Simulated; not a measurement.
Results of a calculation; reference values are marked as such.
Ra15+, configuration [Xe] 4f14 5d3 6s2 (not the ground configuration).

Code: a radial shooting solver on a logarithmic mesh with Libxc functionals. Model: scalar-relativistic Kohn-Sham, BLYP, spin-unpolarised, spherical densities, finite nucleus; Fermi nuclear charge, rms radius 5.7211 fm.

Energy parts (Ry):
part                        energy
total                  -49775.3741
kinetic                 57509.9393
electron-nucleus      -123586.5621
Hartree                 17153.1993
exchange-correlation     -851.9507

Orbitals (lengths in bohr, moments of r in powers of bohr; <r^-3> diverges for s and p1/2):
[
 {"orbital": "1s", "occ.": "2", "eigenvalue (Ry)": "-7675.360", "<r^4>": "2.475e-07", "<r^2>": "0.0002963", "<r^-3>": "-"},
 {"orbital": "2s", "occ.": "2", "eigenvalue (Ry)": "-1428.690", "<r^4>": "0.00003460", "<r^2>": "0.004452", "<r^-3>": "-"},
 {"orbital": "2p", "occ.": "6", "eigenvalue (Ry)": "-1207.980", "<r^4>": "0.00003022", "<r^2>": "0.003895", "<r^-3>": "39420"},
 {"orbital": "3s", "occ.": "2", "eigenvalue (Ry)": "-370.5505", "<r^4>": "0.001225", "<r^2>": "0.02851", "<r^-3>": "-"},
 {"orbital": "3p", "occ.": "6", "eigenvalue (Ry)": "-308.5017", "<r^4>": "0.001417", "<r^2>": "0.03010", "<r^-3>": "9405"},
 {"orbital": "3d", "occ.": "10", "eigenvalue (Ry)": "-250.8409", "<r^4>": "0.001089", "<r^2>": "0.02498", "<r^-3>": "1086"},
 {"orbital": "4s", "occ.": "2", "eigenvalue (Ry)": "-106.7940", "<r^4>": "0.02530", "<r^2>": "0.1330", "<r^-3>": "-"},
 {"orbital": "4p", "occ.": "6", "eigenvalue (Ry)": "-86.43374", "<r^4>": "0.03439", "<r^2>": "0.1535", "<r^-3>": "2422"},
 {"orbital": "4d", "occ.": "10", "eigenvalue (Ry)": "-64.65685", "<r^4>": "0.04365", "<r^2>": "0.1682", "<r^-3>": "253.0"},
 {"orbital": "4f", "occ.": "14", "eigenvalue (Ry)": "-41.12044", "<r^4>": "0.05314", "<r^2>": "0.1722", "<r^-3>": "55.37"},
 {"orbital": "5s", "occ.": "2", "eigenvalue (Ry)": "-37.80391", "<r^4>": "0.4331", "<r^2>": "0.5599", "<r^-3>": "-"},
 {"orbital": "5p", "occ.": "6", "eigenvalue (Ry)": "-31.30620", "<r^4>": "0.6515", "<r^2>": "0.6841", "<r^-3>": "602.7"},
 {"orbital": "5d", "occ.": "3", "eigenvalue (Ry)": "-23.93657", "<r^4>": "1.096", "<r^2>": "0.8778", "<r^-3>": "56.34"},
 {"orbital": "6s", "occ.": "2", "eigenvalue (Ry)": "-18.39511", "<r^4>": "4.866", "<r^2>": "1.908", "<r^-3>": "-"},
 {"orbital": "6p", "occ.": "0", "eigenvalue (Ry)": "-15.94585", "<r^4>": "7.266", "<r^2>": "2.329", "<r^-3>": "205.6"},
 {"orbital": "7s", "occ.": "0", "eigenvalue (Ry)": "-11.06838", "<r^4>": "32.60", "<r^2>": "5.000", "<r^-3>": "-"}
]

The highest occupied level is 6s at -250.28 eV. The density falls to 0.001 e/bohr^3 at r = 2.38 bohr. The electron density at the nucleus is 4.853e+06 e/bohr^3 (large components only).

Cost: the calculation behind this needed 0.21 s of wall time on one thread (processor not recorded).
